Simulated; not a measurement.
Someone proposes this structure and relaxes it. CH6F2Si2 (intended: SMILES FC[Si@H](F)[SiH3]), all coordinates scaled by 1.20.

```xyz
11

F     -1.9592     0.6587     1.7288
C     -1.8261     0.8377     0.0859
Si    -0.3529    -0.6487    -0.7134
F     -0.9716    -2.5224    -0.2659
Si     2.0482    -0.2118     0.3938
H     -1.4082     2.0702    -0.1940
H     -3.0133     0.6324    -0.4800
H     -0.2313    -0.4705    -2.4645
H      3.2082    -1.3813    -0.2385
H      2.5823     1.4237     0.0028
H      1.9238    -0.3881     2.1450
```
Charge 0, spin multiplicity 1.

The numbers are results of PBE0/def2-TZVP, restricted, not measurements.

After 17 energy evaluations the energy has fallen by 655.5 kJ/mol and the intended bonds are there. Against the start: Newly counted as bonds: F1–C2 (1.66 → 1.39 Å), C2–H6 (1.33 → 1.10 Å), C2–H7 (1.33 → 1.10 Å), Si3–F4 (2.02 → 1.61 Å), Si3–Si5 (2.68 → 2.35 Å), Si3–H8 (1.76 → 1.49 Å), Si5–H9 (1.76 → 1.49 Å), Si5–H10 (1.76 → 1.49 Å), and likewise Si5–H11. The end point (C1): minimum.

Final geometry:
Bond lengths (Å): F1–C2 1.390, C2–Si3 1.889, C2–H6 1.097, C2–H7 1.096, Si3–F4 1.607, Si3–Si5 2.345, Si3–H8 1.489, Si5–H9 1.487, Si5–H10 1.488, Si5–H11 1.485; angles (°): F1–C2–Si3 111.6, F1–C2–H6 108.3, F1–C2–H7 108.2, Si3–C2–H6 109.9, Si3–C2–H7 111.0, H6–C2–H7 107.6, C2–Si3–F4 109.1, C2–Si3–Si5 111.8, C2–Si3–H8 106.5, F4–Si3–Si5 109.4, F4–Si3–H8 107.3, Si5–Si3–H8 112.5, Si3–Si5–H9 109.8, Si3–Si5–H10 108.4, Si3–Si5–H11 110.8, H9–Si5–H10 108.9, H9–Si5–H11 109.4, H10–Si5–H11 109.5.

Bonds are judged by distance (1.2 times the sum of covalent radii, 1.32 for bridging hydrogen, 1.5 where pieces are held stiffly; atoms across a flat four-ring of two O, N, S or halogen bridges, and doubly bridged s-block atoms, are not joined).
